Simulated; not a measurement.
`NC(S)N[SiH3]` + H₂ → `[SiH3]NCS` + NH₃  (hydrogenolysis of a C–N bond)

Gas-phase electronic energies from the program, PBE0-D4/def2-TZVP geometries. CBS: MP2 limit from def2 TZ/QZ plus the TZ coupled-cluster correction, frozen cores. This one scheme is used for every species. DFT in def2-TZVPP. B3LYP here is the variant with VWN-RPA as its local correlation; programs differ in this. One conformer a species, not always the lowest.

`NC(S)N[SiH3]`:

Cartesian coordinates in Å:
```
N 0.887 1.718 0.528
C -0.079 0.652 0.455
S -0.325 -0.025 2.159
N 0.349 -0.273 -0.539
Si -0.683 -1.473 -1.234
H 0.644 2.379 1.254
H 0.940 2.198 -0.363
H -1.101 0.970 0.199
H 0.981 -0.255 2.379
H 1.336 -0.475 -0.451
H -1.931 -0.789 -1.663
H -1.060 -2.591 -0.326
H 0.042 -2.037 -2.400
```

H₂:

Z-matrix (Å, degrees):
```
H
H 1 0.746
```

`[SiH3]NCS`:

```xyz
11

Si   -1.462    0.810    0.316
N    -0.515   -0.442   -0.406
C     0.806   -0.774    0.015
S     2.050    0.364   -0.739
H    -1.052    2.202   -0.024
H    -2.860    0.614   -0.143
H    -1.350    0.646    1.788
H    -0.700   -0.681   -1.368
H     0.874   -0.688    1.101
H     1.063   -1.795   -0.271
H     3.147   -0.255   -0.269
```

NH₃:

```xyz
4

N    -0.253    0.004    0.123
H     0.495   -0.051    0.804
H    -0.150   -0.790   -0.497
H    -0.091    0.836   -0.430
```

| level | ΔE (kJ/mol) | difference from CCSD(T)/CBS |
| --- | --- | --- |
| PBE-D4 | -57.3 | 7.5 |
| r2SCAN-D4 | -59.3 | 5.5 |
| PBE0-D4 | -62.6 | 2.2 |
| B3LYP-D4 | -63.8 | 1.0 |
| ωB97X-V | -62.4 | 2.4 |
| ωB97M-V | -62.5 | 2.3 |
| B2PLYP | -68.9 | -4.1 |
| PBE | -63.7 | 1.1 |
| r2SCAN | -61.1 | 3.7 |
| PBE0 | -68.1 | -3.3 |
| B3LYP | -73.9 | -9.1 |
| HF/def2-TZVPP | -86.3 | -21.5 |
| MP2/def2-TZVPP | -59.9 | 4.9 |
| SCS-MP2/def2-TZVPP | -64.8 | 0.0 |
| CCSD/def2-TZVPP | -69.5 | -4.7 |
| CCSD(T)/def2-TZVPP | -63.7 | 1.1 |
| HF/def2-QZVPP | -87.0 | -22.2 |
| MP2/def2-QZVPP | -60.8 | 4.0 |
| SCS-MP2/def2-QZVPP | -65.8 | -1.0 |
| HF/CBS(def2) | -87.1 | -22.3 |
| MP2/CBS(def2) | -61.0 | 3.8 |
| CCSD/CBS(def2) | -70.6 | -5.8 |
| CCSD(T)/CBS | -64.8 | 0 |

Largest T1 diagnostic among the species: 0.011.

From PBE to PBE0 (25 % exact exchange), in def2-TZVPP and without D4, ΔE moves by −4.4 kJ/mol. The D4 term adds +10.1 kJ/mol with B3LYP and +5.5 kJ/mol with PBE0; it sums over pairs of atoms, weighted by their polarisabilities, and B3LYP, whose exchange is more repulsive, gets the larger term. In def2-TZVPP, CCSD(T) changes the Hartree–Fock value by +22.6 kJ/mol (the triples alone add +5.8 kJ/mol) and MP2 changes it by +26.4 kJ/mol.

CCSD(T)/CBS has its own doubt, a few kJ/mol and more with outer-core shells, so smaller differences from it don't rank the levels.

Wall times of runs on species here (2 to 13 atoms): B97M-V/def2-TZVPP single point (3 runs), 0.15 to 13 s each; PBE-D4/def2-TZVPP single point (4 runs), 0.1 to 3.6 s each; r2SCAN-D4/def2-TZVPP single point (4 runs), 0.2 to 7 s each; wB97M-V/def2-TZVPP single point (4 runs), 0.15 to 17 s each; PBE0-D4/def2-TZVP relaxation (4 runs), 0.15 to 52 s each; CCSD(T)/def2-TZVPP single point (4 runs), 0.1 s to 5 min each. They ran on 2 to 4 threads of various AMD EPYC and Arm Neoverse processors (where recorded). Some hosts were shared, and the program was a development build.
